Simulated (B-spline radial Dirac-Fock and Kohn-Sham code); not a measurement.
X-ray scattering factor of Pr⁵⁵⁺

System: praseodymium as Pr⁵⁵⁺, 1s2 2s2.

The run's input, task.json:

```json
{"items": [{
  "Z": 59,
  "q": 55,
  "cfg": [[1, 0, 2], [2, 0, 2]],
  "A": 141,
  "rrms": 4.8919,
  "do": ["scatter"],
  "s": [0.0, 0.07, 0.08, 0.09, 0.11, 0.13, 0.16, 0.19, 0.22, 0.26, 0.31, 0.37, 0.44, 0.52, 0.61, 0.73, 0.87, 1.03, 1.22, 1.45, 1.72, 2.04, 2.42],
  "pz": [0, 0.1, 0.15, 0.21, 0.31, 0.46, 0.67, 0.98, 1.4, 2.1, 3.1, 4.5, 6.6, 9.6, 14.0, 21.0, 30.0, 44.0, 64.0, 94.0, 140.0],
  "hv_scatter": [1000, 5000, 8047.8, 10000, 20000, 100000, 200000, 500000]
}]}
```

Run with: `python xray_run.py task.json out`

Model: Dirac-Fock densities. Program: a radial atomic solver. f₀ is the Fourier transform of the spherical electron density, S the Waller-Hartree incoherent function, and s = sin θ/λ. The electron scattering factor follows from the Mott-Bethe formula f_e = 0.023934 Å⁻¹·(Z − f₀)/s².

| s (Å⁻¹) | f₀ | S | f_e (Å) |
| --- | --- | --- | --- |
| 0 | 4.000 | 0.000 | – |
| 0.07 | 3.999 | 0.002 | 268.651 |
| 0.08 | 3.999 | 0.002 | 205.687 |
| 0.09 | 3.999 | 0.003 | 162.519 |
| 0.11 | 3.998 | 0.004 | 108.795 |
| 0.13 | 3.997 | 0.006 | 77.896 |
| 0.16 | 3.995 | 0.009 | 51.425 |
| 0.19 | 3.994 | 0.013 | 36.469 |
| 0.22 | 3.991 | 0.017 | 27.202 |
| 0.26 | 3.988 | 0.024 | 19.477 |
| 0.31 | 3.983 | 0.034 | 13.702 |
| 0.37 | 3.976 | 0.048 | 9.620 |
| 0.44 | 3.966 | 0.067 | 6.804 |
| 0.52 | 3.953 | 0.093 | 4.872 |
| 0.61 | 3.935 | 0.127 | 3.542 |
| 0.73 | 3.908 | 0.180 | 2.474 |
| 0.87 | 3.871 | 0.251 | 1.743 |
| 1.03 | 3.821 | 0.344 | 1.245 |
| 1.22 | 3.753 | 0.468 | 0.888 |
| 1.45 | 3.658 | 0.632 | 0.630 |
| 1.72 | 3.534 | 0.836 | 0.449 |
| 2.04 | 3.373 | 1.082 | 0.320 |
| 2.42 | 3.169 | 1.363 | 0.228 |

f₀ starts at the number of electrons, 4. The sum of ⟨r²⟩ over the electrons is 0.02389 bohr². For an ion f_e diverges as s goes to zero, because of the net charge.

Values without a named source are computed, but for edge energies of neutral atoms, which are taken from tables.
